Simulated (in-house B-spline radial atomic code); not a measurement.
Bh IV (Bh3+): [Ar] 3d10 4s2 (4p1/2)2 (4p3/2)3 4d10 4f14 5s2 5p6 5d10 5f14 6s2 6p6 6d4 7s1 (with a hole in an inner shell)

Method: Dirac-Kohn-Sham LDA VWN5, spherical fractional occupations, Fermi nucleus of rms radius 5.97332 fm. Calculated with a radial B-spline atomic code at the basis-set limit.

Effective charges: Z_r = [3n² - l(l+1)]/(2<r>) from the radius, Z_e = n√(-2ε) from the energy, and Slater's rules. Values are occupation-weighted means over j. An effective charge above Z reflects the relativistic contraction of the inner shells.

```
shell  electrons   ε (eV)  <r> (bohr)     Z_r     Z_e  Slater
   1s          2  -169220     0.01071  140.10  111.52  106.70
   2s          2   -33691     0.04396  136.48   99.52  102.85
   2p          6   -27174     0.04289  116.59   89.38  102.85
   3s          2  -8953.4      0.1158  116.62   76.96   95.75
   3p          6  -7167.4      0.1223  102.22   68.86   95.75
   3d         10  -5573.7      0.1145   91.68   60.72   85.85
   4s          2  -2527.4      0.2484   96.61   54.52   79.60
   4p          5  -1973.5      0.2689   85.54   48.17   79.60
   4d         10  -1351.9      0.2839   73.98   39.87   68.85
   4f         14  -852.27       0.271   66.41   31.66   57.45
   5s          2  -651.76      0.4939   75.93   34.61   50.20
   5p          6     -452      0.5591   65.28   28.82   50.20
   5d         10  -247.08      0.6423   53.71   21.31   36.85
   6s          2  -133.41       1.038   52.02   18.79   18.35
   6p          6  -81.711       1.274   41.59   14.70   18.35
   5f         14   -75.36      0.8031   39.22   11.77   25.45
   6d          4   -34.37       1.816   28.09    9.54    6.95
   7s          1  -33.358       2.399   30.64   10.96    5.80
```

The least bound orbital is 7s1/2 at -33.36 eV, and it is also the most diffuse (<r> = 2.399 bohr). The part-filled 4p shell lies below the filled 5f shell in orbital energy.

For the 1s electron the small component carries 18.3 % of the norm, the zero-frequency Breit interaction raises the level by 881.9 eV, self-energy by 672.1 eV, and vacuum polarisation lowers it by 215.6 eV.

The calculation behind this took 1.8 s on one thread (processor not recorded).
